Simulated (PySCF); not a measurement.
Ga(NMe2)2 (C4H12GaN2), SMILES C[N](C)[Ga+][N](C)C, charge +1. Atoms are numbered in the order given.

```xyz
19

Ga     0.0000     0.0000     0.0000
N      0.0000     0.0000     1.7683
C     -0.8776     0.8776     2.5517
C      0.8776    -0.8776     2.5517
H     -1.5464     0.2708     3.1991
H     -0.2708     1.5464     3.1991
H     -1.5102     1.5102     1.8990
H      1.5464    -0.2708     3.1991
H      0.2708    -1.5464     3.1991
H      1.5102    -1.5102     1.8990
N      0.0000     0.0000    -1.7683
C     -0.8776    -0.8776    -2.5517
C      0.8776     0.8776    -2.5517
H     -1.5464    -0.2708    -3.1991
H     -0.2708    -1.5464    -3.1991
H     -1.5102    -1.5102    -1.8990
H      1.5464     0.2708    -3.1991
H      0.2708     1.5464    -3.1991
H      1.5102     1.5102    -1.8990
```
Charge +1, spin multiplicity 1.

Geometry optimised at PBE-D3(BJ)/def2-SVP. The spin state was assumed, not searched. The isomer is the one that the SMILES or the coordinates give; other isomers of the formula were not compared. One conformer was computed; it need not be the lowest.

Level of theory: KT2/pcSseg-1 run with PySCF.

GIAO shieldings, no solvent; atoms alike by connectivity are averaged. δ = σ(ref) − σ: ¹⁵N against NH3 (σ = 266.2 ppm); ¹³C against TMS (σ = 185.1 ppm); ¹H against TMS (σ = 31.47 ppm), references at their B3LYP-D3(BJ)/def2-TZVP geometries, non-relativistic.

Computed chemical shifts:
| nucleus | atoms | count | δ (ppm) |
|---|---|---|---|
| ¹⁵N | N2, N11 | 2 | 101.6 |
| ¹³C | C3, C4, C12, C13 | 4 | 53.0 |
| ¹H | H5, H6, H7, H8, H9, H10, H14, H15, H16, H17, H18, H19 | 12 | 3.97 |
